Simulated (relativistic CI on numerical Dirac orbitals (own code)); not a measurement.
Line list: Forbidden lines, Fm XCVII

Computed by Dirac-Coulomb-Breit CI, orbitals from a KLI potential per configuration, model QED (radiative potential, 1s self-energy scaled to tabulated hydrogen-like ionisation energies), unscaled Slater integrals (own radial code, finite nucleus).

Configurations in the expansion (outside the closed core 1s2): 2s², 2s2p, 2p², 2p3s, 2p3p, 2s3s, 2s3p, 2s3d, 2s4s, 2s4p, 2s4d, 2s4f, 3s², 3s3p, 3p². Levels of other configurations are missing.

```
λ vac (Å)          Lower           Upper  Type   A (s⁻¹)  log gf
   0.3940  2s2p ³P°1 [3]  2s4f ³F°3 [45]    E2  3.56e+13   -2.24
   0.3967  2s2p ³P°1 [3]  2s4p ³P°2 [35]    E2  4.18e+12   -3.31
   0.4896  2s2p ³P°2 [5]  2s4f ³F°4 [47]    E2  4.61e+13   -1.83
   0.4922  2s2p ¹P°1 [6]  2s4f ¹F°3 [48]    E2  3.91e+13   -2.00
   0.5014  2s2p ³P°0 [2]  2s3p ³P°2 [19]    E2  4.79e+12   -3.04
   0.5022  2s2p ³P°1 [3]  2s3p ³P°2 [19]    E2  7.32e+12   -2.86
   0.6716  2s2p ³P°2 [5]  2s3p ³P°2 [19]    E2  7.06e+12   -2.62
   0.6768  2s2p ¹P°1 [6]  2s3p ³P°2 [19]    E2  2.89e+12   -3.00
   0.7469  2s2p ³P°2 [5]  2s3p ³P°0 [14]    E2  1.83e+13   -2.81
   0.7533  2s2p ¹P°1 [6]  2s3p ³P°0 [14]    M1  1.63e+12   -3.86
   1.9909  2s2p ³P°1 [3]   2s2p ³P°2 [5]    E2  2.12e+10   -4.20
   1.9909  2s2p ³P°1 [3]   2s2p ³P°2 [5]    M1  1.00e+12   -2.53
```

Terms are leading LS components. Brackets give the number of a level in order of energy, since labels repeat. The list gives strong lines, with weight on those to low levels, among the lowest 48 of 58 levels, so that lines to higher ones, which can be the strongest, are missing. Levels whose partners in the same complex of configurations lie outside the list can be far off, and so can their lines. Rates are taken at the computed energies, electric ones in the length gauge.

At this charge energies of transitions that change n are usually good to better than 1 %, and those within a shell (Δn = 0) to a few per cent.

LS names give the leading component of a level, which can be under half, so a name can repeat, a term be missing and a line seem to break the LS rules.

Run time: the run behind this needed 0.99 s of wall time on one thread (processor not recorded).
